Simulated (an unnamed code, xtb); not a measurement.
One start relaxed at several levels (xtb for GFN2-xTB, else the unnamed code in def2-TZVP; correlated levels with the program's default frozen cores; the unnamed code runs restricted): BH(CH3)2, start shape: trigonal planar.

```xyz
10

B     -0.0336     0.4683    -0.4299
H     -0.0946     1.3183    -1.2101
C     -1.3132     0.1169     0.4775
H     -1.9203    -0.6357    -0.0256
H     -0.9808    -0.2698     1.4409
H     -1.9072     1.0174     0.6333
C      1.3308    -0.3628    -0.2518
H      1.3221    -1.2240    -0.9199
H      2.1802     0.2758    -0.4941
H      1.4165    -0.7047     0.7797
```
Charge 0, spin multiplicity 1.

MP2 started from a stationary point reached with PBE0-D3(BJ)/def2-TZVP. The start has about Cs symmetry, which a relaxation tends to keep; saddle points are then followed down their imaginary modes, and whether a run stops on one can hang on numerical noise. Bonds are judged by distance (1.2 times the sum of covalent radii, 1.32 for bridging hydrogen, 1.5 where pieces are held stiffly; atoms across a flat four-ring of two O, N, S or halogen bridges, and doubly bridged s-block atoms, are not joined).

```json
[
 {"level": "GFN2-xTB", "first stationary point": "first-order saddle, 44i cm⁻¹", "lowering from it (kcal/mol)": "0.0", "final structure": "same bonds, trigonal planar", "point group": "C2", "B–C bonds (Å)": "1.571", "B–H bonds (Å)": "1.174", "C–H bonds (Å)": "1.087 to 1.091", "lowest mode (cm⁻¹)": "53", "rough cost (core-s, shared machine)": "-"},
 {"level": "PBE0-D3(BJ)", "first stationary point": "first-order saddle, 84i cm⁻¹", "lowering from it (kcal/mol)": "0.1", "final structure": "same bonds, trigonal planar", "point group": "C2", "B–C bonds (Å)": "1.557", "B–H bonds (Å)": "1.204", "C–H bonds (Å)": "1.092 to 1.102", "lowest mode (cm⁻¹)": "98", "rough cost (core-s, shared machine)": "100"},
 {"level": "MP2", "first stationary point": "saddle of order 2, 102i, 46i cm⁻¹", "lowering from it (kcal/mol)": "0.2", "final structure": "same bonds, trigonal planar", "point group": "C2", "B–C bonds (Å)": "…", "B–H bonds (Å)": "…", "C–H bonds (Å)": "…", "lowest mode (cm⁻¹)": "…", "rough cost (core-s, shared machine)": "200 (from a pre-relaxed start)"}
]
```

Estimate the withheld MP2 entries.


- MP2, B–C bonds (Å): 1.563
- MP2, B–H bonds (Å): 1.200
- MP2, C–H bonds (Å): 1.091 to 1.101
- MP2, lowest mode (cm⁻¹): 107
